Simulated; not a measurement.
A set of 12 reactions (hydrolysis), with CCSD(T)/CBS values in kJ/mol:

```json
{"reaction": "`[NH]=[Nb]([OH])([OH])[F]` + H₂O → `[NH]=[Nb]([OH])([OH])[OH]` + H–F", "ΔE": "66.2"}
{"reaction": "`SS[SiH2]Cl` + H₂O → `O[SiH2]SS` + HCl", "ΔE": "2.9"}
{"reaction": "`C[N]=[Mo](=[O])([F])[O]C` + H₂O → `C[N]=[Mo](=[O])([OH])[F]` + CH₃OH", "ΔE": "16.0"}
{"reaction": "`CO[Si]N` + H₂O → `CO[Si]O` + NH₃", "ΔE": "-38.5"}
{"reaction": "`C[CH2][Ge][O]C` + H₂O → `C[CH2][Ge][OH]` + CH₃OH", "ΔE": "9.0"}
{"reaction": "`CO[SiH](Cl)Cl` + H₂O → `CO[SiH](O)Cl` + HCl", "ΔE": "-5.1"}
{"reaction": "`BCB[SiH2]F` + H₂O → `BCBO` + `F[SiH3]`", "ΔE": "-160.1"}
{"reaction": "`CC[SiH](F)Br` + H₂O → `CC[SiH](O)F` + HBr", "ΔE": "-4.1"}
{"reaction": "`C[N]=[Mo](=[O])([F])[Cl]` + H₂O → `C[N]=[Mo](=[O])([OH])[Cl]` + H–F", "ΔE": "28.2"}
{"reaction": "`[Br][Al]([Br])[Br]` + H₂O → `[OH][Al]([Br])[Br]` + HBr", "ΔE": "25.2"}
{"reaction": "`[NH2][In]([SH])[Br]` + H₂O → `[OH][In]([SH])[Br]` + NH₃", "ΔE": "-14.3"}
{"reaction": "`[NH2][Mg][N]([SiH3])[SiH3]` + H₂O → `[OH][Mg][N]([SiH3])[SiH3]` + NH₃", "ΔE": "-60.7"}
```

Calculated with an electronic-structure code (gas phase, PBE0-D4/def2-TZVP geometries, no zero-point term in ΔE). CCSD(T)/CBS is the MP2 limit (def2-TZVPP, def2-QZVPP) plus CCSD(T) − MP2 in def2-TZVPP, frozen cores. This one scheme is used for every species. Functionals use def2-TZVPP. def2 core potentials past Kr. For Br, Ge, In, Mg, Mo, Nb outer-core shells are correlated without core-valence functions, which leaves a few kJ/mol of doubt a bond. Scalar relativity is left out up to krypton. One conformer a species, not always the lowest.

Question: Give the mean, mean absolute and largest difference (level minus CCSD(T)/CBS, kJ/mol) for: PBE0-D4, ωB97X-V, ωB97M-V, B2PLYP, PBE, HF/def2-TZVPP, CCSD/def2-TZVPP, CCSD(T)/def2-TZVPP, HF/def2-QZVPP, MP2/def2-QZVPP, SCS-MP2/def2-QZVPP, HF/CBS(def2), MP2/CBS(def2), CCSD/CBS(def2). (Estimate.)

Answer: the program gave:
```csv
level,mean,mean absolute,largest
PBE0-D4,1.2,2.8,4.6
ωB97X-V,-2.5,5.0,7.6
ωB97M-V,-2.8,4.6,-8.3
B2PLYP,-4.6,6.2,-11.6
PBE,-0.3,4.3,7.5
HF/def2-TZVPP,-7.1,9.9,-20.2
CCSD/def2-TZVPP,-4.0,4.3,-9.2
CCSD(T)/def2-TZVPP,-3.2,3.5,-7.6
HF/def2-QZVPP,-7.1,10.2,-20.4
MP2/def2-QZVPP,-0.2,2.4,-7.0
SCS-MP2/def2-QZVPP,-2.3,2.4,-9.5
HF/CBS(def2),-7.2,10.2,-20.4
MP2/CBS(def2),1.2,3.4,5.4
CCSD/CBS(def2),-0.7,1.2,-2.9
```

The largest T1 diagnostic in the set is 0.022, for `C[N]=[Mo](=[O])([OH])[F]` (customary mark 0.02).

CCSD(T)/CBS is a level of theory with its own doubt, and the functionals carry their triple-zeta basis error, so these figures describe this set and don't rank the functionals.

Wall-clock times of runs on species here (2 to 13 atoms): PBE0-D4/def2-TZVPP single point (31 runs), 0.15 to 23 s each on 2 to 8 threads, plus one NVIDIA H100 GPU for 2 of the runs; CCSD(T)/def2-QZVPP single point (8 runs), 0.75 to 87 s each on 2 threads, plus one NVIDIA H100 GPU for one of the runs; MP2/def2-QZVPP single point (23 runs), 3.5 to 27 s each on 2 to 8 threads, plus one NVIDIA H100 GPU for 5 of the runs; PBE0-D4/def2-TZVP vibrational analysis (28 runs), 0.8 s to 4.4 min each on 2 to 8 threads, plus one NVIDIA H100 GPU for 3 of the runs. They ran on various AMD EPYC, Arm Neoverse and Intel Xeon processors (where recorded). Some hosts and some GPUs were shared, and the program was a development build.
